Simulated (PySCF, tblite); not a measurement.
Isomers of C5H7ClFO (doublet state). All values are computed: GFN2-xTB (tblite) harmonic vibrations without scaling, gas phase. Against measured fundamentals such values can be off by several per cent, at times by over 20. One conformer each. Open shells enter through the occupations alone, without spin polarisation, and single modes of such species can be off by tens of per cent.

Electronic energies: B3LYP/pcH-1 single points on the GFN2-xTB geometries (PySCF, gas phase).

```csv
SMILES,"electronic energy, lowest = 0 (kcal/mol)"
F[CH]CCO/C=C/Cl,6.8
F/C=C/CO[CH]CCl,0.0
F/C=C/COC[CH]Cl,9.2
```

How do GFN2-xTB zero-point energies change the relative energies?

```tsv
SMILES	ZPE (kcal/mol)	of it from modes above 1550 cm⁻¹	electronic (kcal/mol)	with ZPE, lowest = 0 (kcal/mol)	lowest mode (cm⁻¹)	rings
F/C=C/CO[CH]CCl	67.4	32.8	0.0	0.0	24	0
F[CH]CCO/C=C/Cl	67.6	32.6	6.8	7.0	31	0
F/C=C/COC[CH]Cl	67.3	32.4	9.2	9.1	20	0
```

The zero-point energies span 0.3 kcal/mol, from `F/C=C/COC[CH]Cl` to `F[CH]CCO/C=C/Cl`. The order is unchanged.

And how do the electronic energies of GFN2-xTB itself compare?

`F/C=C/CO[CH]CCl` 0.0; `F[CH]CCO/C=C/Cl` 3.4; `F/C=C/COC[CH]Cl` 6.9 kcal/mol, lowest = 0. Against the energies above, taken from the same isomer `F/C=C/CO[CH]CCl`, the largest difference is 3.4 kcal/mol.

Wall times with 15 atoms in the input: PySCF (3 runs), 94 s to 2.3 min each. They ran on one thread of Arm Neoverse N1 or Arm Neoverse V1. Each time covers all that its run computed. The hosts were shared, so the times are rough.
